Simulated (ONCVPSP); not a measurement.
## What one change does to a pseudopotential (U, ONCV)

```json
{"Element": "U", "Generator": "ONCVPSP 4.0.1", "Type": "optimised norm-conserving Vanderbilt (ONCV)", "Functional": "PBE", "Relativity": "fully relativistic", "Frozen core": "[Xe] 4f14 5d10", "Valence charge": "14", "Reference configuration": "5f3 6s2 6p6 6d1 7s2", "Partial waves": "6s+7s: rc 2.45 bohr, ncon 3, nbas 7, qcut 5.7 1/bohr, 2 projectors; 6p: rc 1.90 bohr, ncon 3, nbas 7, qcut 4.3 1/bohr, 2 projectors, debl 0.8 Ha; 6d: rc 2.60 bohr, ncon 3, nbas 6, qcut 3.4 1/bohr, 2 projectors, debl 0.6 Ha; 5f: rc 2.05 bohr, ncon 4, nbas 8, qcut 9.4 1/bohr, 1 projector", "Local potential": "polynomial inside 1.85 bohr (lpopt 5, dvloc0 0 Ha)", "Core correction": "polynomial model core, fcfact 0.2"}
```

Open shells are filled in proportion to 2j + 1.

All-electron outer shells of the reference configuration (PBE, scalar-relativistic, ld1.x):

```
shell  level (eV)  outermost node (bohr)  outermost maximum (bohr)
   5d      -98.98                   0.43                      0.80
   6s      -47.86                   0.78                      1.35
   6p      -23.24                   0.89                      1.61
   7s       -4.23                   1.75                      3.50
   5f       -3.34                   0.44                      1.05
   6d       -2.33                   1.07                      2.41
```

Change: d: qcut 2.6.

Cutoffs: the cutoffs (Ha) at which the residual kinetic energy of the hardest occupied pseudo-wave falls to 1 and 0.1 mHa per electron; they do not see the model core or the augmentation charge, which bear on the density cutoff. Errors are all-electron minus pseudo energies relative to the spin-unpolarised reference configuration.

Question: What does the change do?

Answer: The potential gets neither clearly harder nor softer (31 Ha and 49 Ha → 31 Ha and 49 Ha); the f channel sets the loose cutoff, while the largest relative change is in d, which becomes harder; the errors of the 3 common tests hardly move; neither file shows a bound ghost.

```tsv
quantity	base	changed
cutoff, loose	31 Ha	31 Ha
cutoff, tight	49 Ha	49 Ha
loose cutoff by channel	s 10 Ha, p 16 Ha, d 4.8 Ha, f 31 Ha	s 10 Ha, p 16 Ha, d 8.0 Ha, f 31 Ha
bound ghosts	none	none
GHOST(+) flags under 300 eV	s at 65.9 eV, p3/2 at 137.1 eV	s at 65.9 eV, p3/2 at 137.1 eV
tests with a reliable result	3 of 4	3 of 4
error for 5f3 6s2 6p6 6d1 7s1, meV [ΔE 6.72 eV]	-0.4	-0.3
error for 5f3 6s2 6p6 6d1 7s0, meV [ΔE 18.76 eV]	-3.0	-2.7
error for 5f4 6s2 6p6 6d1 7s0, meV [ΔE 8.14 eV]	+26	+25
s: phases at 2.49 bohr within 0.05 rad from the reference energy up to (Ha; the scan ends near 5)	2.3	2.3
p3/2: phases at 1.93 bohr within 0.05 rad from the reference energy up to (Ha; the scan ends near 5)	3.2	3.2
p1/2: phases at 1.93 bohr within 0.05 rad from the reference energy up to (Ha; the scan ends near 5)	2.8	2.8
d5/2: phases at 2.64 bohr within 0.05 rad from the reference energy up to (Ha; the scan ends near 5)	2.1	2.1
d3/2: phases at 2.64 bohr within 0.05 rad from the reference energy up to (Ha; the scan ends near 5)	2.1	2.1
f7/2: phases at 2.08 bohr within 0.05 rad from the reference energy up to (Ha; the scan ends near 5)	1.1	1.1
f5/2: phases at 2.08 bohr within 0.05 rad from the reference energy up to (Ha; the scan ends near 5)	1.0	1.0
rms error of d²Exc/dni dnj with the model core, mHa	2.62	2.62
```

The phases are scanned on a grid, which can step over a narrow ghost, so a range of agreement may be shorter than given.

Cost: of two timed runs behind this, the shorter took 12 s of wall time and the longer 13 s, on one thread (processor not recorded).
